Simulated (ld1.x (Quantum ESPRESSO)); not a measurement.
Cutoff test, Pa, RRKJ

ld1.x (Quantum ESPRESSO) 7.5 input, shortened:

```
&input
   title='Pa', zed=91., rel=2, dft='PZ', iswitch=3,
   config='[Rn] 5f2 6d1 7s2 7p0', rel_dist='average'
 /
 &inputp
   pseudotype=2, tm=.false., lloc=2,
   nlcc=.false.
 /
4
6S  1  0   2.00   0.00  2.75  2.75  0.0
6P  2  1   6.00   0.00  3.25  3.25  0.0
5F  4  3   2.00   0.00  1.10  1.10  0.0
6D  3  2   1.00   0.00  3.70  3.70  0.0
 &test
   configts(1)='5f2 6s2 6p6 6d1 7s2 7p0'
 /
```

Open shells are filled in proportion to 2j + 1 (rel_dist='average').

Occupied shells without a wave of their own: 7s. They enter only through the test configuration that unscreens the potential.

The pseudo-atom Hamiltonian at the reference potential is diagonalised in spherical Bessel functions j_l(qr) that vanish at 20 bohr, with q² up to the cutoff. All-electron valence levels (Ry): 6s -3.3554, 7s -0.3182, 6p1/2 -2.1098, 7p1/2 -0.1245, 6p3/2 -1.5037, 7p3/2 -0.0814, 5f5/2 -0.2052, 5f7/2 -0.1538, 6d3/2 -0.2060, 6d5/2 -0.1717.

Problem. How do the lowest levels (Ry) of each channel move with the cutoff, and are there ghosts?

Solution.

| cutoff (Ry) | s #1 | s #2 | s #3 | p1/2 #1 | p1/2 #2 | p1/2 #3 | p3/2 #1 | p3/2 #2 | f5/2 #1 | f5/2 #2 | f7/2 #1 | f7/2 #2 | d3/2 #1 | d3/2 #2 | d5/2 #1 | d5/2 #2 | Σ f·Δε (mRy) |
| --- | --- | --- | --- | --- | --- | --- | --- | --- | --- | --- | --- | --- | --- | --- | --- | --- | --- |
| 8 | -3.3481 | -0.4040 | -0.0132 | -2.0849 | -0.1163 | 0.0439 | -1.5002 | -0.0791 | 0.0957 | 0.1984 | 0.0957 | 0.1984 | -0.1793 | 0.0512 | -0.1793 | 0.0512 | 625.9 |
| 21 | -3.3554 | -0.4053 | -0.0135 | -2.1098 | -0.1209 | 0.0428 | -1.5036 | -0.0804 | 0.0956 | 0.1975 | 0.0956 | 0.1974 | -0.1817 | 0.0510 | -0.1817 | 0.0510 | 542.9 |
| 40 | -3.3554 | -0.4053 | -0.0135 | -2.1098 | -0.1209 | 0.0428 | -1.5036 | -0.0804 | 0.0951 | 0.1906 | 0.0951 | 0.1900 | -0.1817 | 0.0510 | -0.1817 | 0.0510 | 541.8 |
| 70 | -3.3554 | -0.4053 | -0.0135 | -2.1098 | -0.1209 | 0.0428 | -1.5036 | -0.0804 | -0.1128 | 0.0968 | -0.0764 | 0.0970 | -0.1817 | 0.0510 | -0.1817 | 0.0510 | 167.5 |
| 110 | -3.3554 | -0.4053 | -0.0135 | -2.1098 | -0.1209 | 0.0428 | -1.5036 | -0.0804 | -0.2036 | 0.0965 | -0.1524 | 0.0967 | -0.1817 | 0.0510 | -0.1817 | 0.0510 | 2.7 |
| 200 | -3.3554 | -0.4053 | -0.0135 | -2.1098 | -0.1209 | 0.0428 | -1.5036 | -0.0804 | -0.2050 | 0.0965 | -0.1536 | 0.0967 | -0.1817 | 0.0510 | -0.1817 | 0.0510 | 0.2 |
| 400 | -3.3554 | -0.4053 | -0.0135 | -2.1098 | -0.1209 | 0.0428 | -1.5036 | -0.0804 | -0.2051 | 0.0965 | -0.1537 | 0.0967 | -0.1817 | 0.0510 | -0.1817 | 0.0510 | 0.0 |

Result: no extra level below or beside the all-electron valence levels (s, p1/2, p3/2, f5/2, f7/2, d3/2, d5/2 tested); 10 mRy is reached at 100 Ry and 1 mRy at 160 Ry.

The potential misses its own reference levels by up to 1.2 eV, so it is not fit for use. No test is counted, since the test run did not reproduce the reference configuration.

The run behind this took 8.8 s on one thread (processor not recorded).
